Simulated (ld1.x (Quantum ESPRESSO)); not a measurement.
PBEsol PAW dataset for strontium (Sr), scalar-relativistic all-electron reference.

```
Element                 : Sr (Z = 38)
Generator               : ld1.x (Quantum ESPRESSO) 7.5
Type                    : PAW
Functional              : PBEsol
Relativity              : scalar-relativistic
Frozen core             : [Ar] 3d10
Valence charge          : 10
Reference configuration : 4s2 4p6 4d0 5s2 5p0
Partial waves           : 4s (bound): rcut 1.75, rcutus 2.20 bohr; 5s (bound): rcut 1.75, rcutus 2.20 bohr; 4p (bound): rcut 2.10, rcutus 2.35 bohr; 5p (bound, empty): rcut 2.10, rcutus 2.35 bohr; 4d (bound, empty): rcut 3.45, rcutus 4.00 bohr; 4d channel at 1.4 Ry: rcut 3.45, rcutus 4.00 bohr
Local potential         : all-electron potential smoothed inside 3.80 bohr (lloc = -1)
Core correction         : a·sin(br)/r model core, default radius (ld1.x builds one for every PAW set, though the input has nlcc=.false.)
Augmentation charge     : GAUSS, radius 1.40 bohr
```

All-electron outer shells of the reference configuration (PBEsol, scalar-relativistic, ld1.x):

| shell | level (eV) | outermost node (bohr) | outermost maximum (bohr) |
| --- | --- | --- | --- |
| 3p | -255.90 | 0.19 | 0.43 |
| 3d | -128.02 | – | 0.38 |
| 4s | -40.87 | 0.59 | 1.19 |
| 4p | -22.81 | 0.61 | 1.33 |
| 5s | -3.54 | 1.65 | 3.67 |
| 4d | -1.29 | 0.65 | 2.12 |
| 5p | -1.27 | 1.96 | 4.83 |

(1) Estimate the cutoffs (Ry, on a coarse ladder) from which the occupation-weighted sum of valence levels, in a spherical-Bessel basis at the reference potential, stays within 10 and 1 mRy of its value at 400 Ry.

(2) Does the potential have ghost states?

(3) Is the overlap operator S = 1 + Σ q|β⟩⟨β| positive definite (Bessel basis up to 400 Ry)?

Answers

(1) 15 Ry and 25 Ry.

(2) No extra level below or beside the all-electron valence levels (s, p, d, f tested).

(3) Yes: its lowest eigenvalue is 0.17 (p channel).

Its largest configuration-test error is -1.3 meV (4s2 4p6 4d0 5s0 5p0). Test run stopped at test 4 of 7 (negative rho).

Run time: the run behind this took 4.2 s of wall time on one thread (processor not recorded).
